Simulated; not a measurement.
Values are calculated unless marked as measured or tabulated.
Kinetic energies: the exact non-interacting value of the Kohn-Sham orbitals and orbital-free approximations, in hartree. Species: Rn3+ [Hg] 6p3; Mg2+ [Ne]; Tb4+ [Xe] 4f7; Tl77+ [He] 2s2; Al2+ [Ne] 3s1. Level of theory: non-relativistic Kohn-Sham, LDA (Slater exchange, Perdew-Wang correlation), spin-polarised, spherical densities, point nucleus (a radial shooting solver on a logarithmic mesh with Libxc functionals). Every spin shell is full or empty, so the densities are truly spherical. Functionals are evaluated on that one density, not self-consistently.

\begin{tabular}{lrrrrr}
functional & Rn3+ & Mg2+ & Tb4+ & Tl77+ & Al2+ \\ \hline
exact & 21852.5 & 197.727 & 11215.2 & 8066.80 & 239.798 \\
Thomas-Fermi & 20870 & 182.05 & 10658 & 7153.0 & 221.26 \\
von Weizsacker & 7545.5 & 131.36 & 4270.8 & 6942.5 & 155.50 \\
TF + vW & 28415 & 313.41 & 14929 & 14096 & 376.76 \\
TF + vW/9 & 21708 & 196.65 & 11132 & 7924.4 & 238.54 \\
TF + vW/5 & 22379 & 208.32 & 11512 & 8541.5 & 252.36 \\
LC94 & 21860 & 197.86 & 11214 & 7929.8 & 240.08 \\
APBEK & 21865 & 198.12 & 11218 & 7932.6 & 240.39 \\
revAPBEK & 21894 & 198.96 & 11235 & 7991.7 & 241.36 \\
Perdew 92 & 21710 & 196.68 & 11133 & 7925.9 & 238.57 \\
Thakkar & 21680 & 197.64 & 11132 & 7941.8 & 239.74 \\
Pearson & 21677 & 193.78 & 11112 & 7612.6 & 235.38 \\
LKT & 25236 & 265.55 & 13151 & 11897 & 319.57 \\
PG1 & 24488 & 253.24 & 12727 & 11332 & 304.89 \\
DePristo-Kress & 21811 & 197.68 & 11192 & 7841.2 & 239.83 \\
Ernzerhof & 21752 & 198.31 & 11159 & 8077.8 & 240.39 \\
\end{tabular}

Time and hardware: 5 timed runs behind this took 0.09 to 0.42 s of wall time each (median 0.17 s), on one thread (processor not recorded).
